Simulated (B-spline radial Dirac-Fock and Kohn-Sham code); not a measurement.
Magnetic form factor of the 3d shell of Md⁸¹⁺

System: Md⁸¹⁺ in the configuration [Ar] 3d2.

The computed values come from a radial B-spline solver: Dirac-Fock orbitals of the configuration average with a finite nucleus. ⟨j_K⟩ is the integral of the 3d radial density with the spherical Bessel function j_K(4πsr), s = sin θ/λ.

```tsv
s (Å⁻¹)	⟨j0⟩	⟨j2⟩	⟨j4⟩
0	1.0000	0.0000	0.0000
0.04	0.9998	0.0001	0.0000
0.05	0.9997	0.0001	0.0000
0.06	0.9996	0.0002	0.0000
0.08	0.9993	0.0003	0.0000
0.1	0.9989	0.0004	0.0000
0.13	0.9981	0.0007	0.0000
0.16	0.9972	0.0011	0.0000
0.21	0.9951	0.0019	0.0000
0.26	0.9926	0.0030	0.0000
0.34	0.9873	0.0051	0.0000
0.43	0.9798	0.0081	0.0000
0.54	0.9683	0.0126	0.0001
0.69	0.9488	0.0203	0.0002
0.88	0.9180	0.0322	0.0004
1.12	0.8706	0.0502	0.0011
1.42	0.8002	0.0761	0.0027
```

Radial moments of the shell: ⟨r²⟩ = 0.01499, ⟨r⁴⟩ = 0.0003741, ⟨r⁶⟩ = 1.401e-05 in powers of bohr.
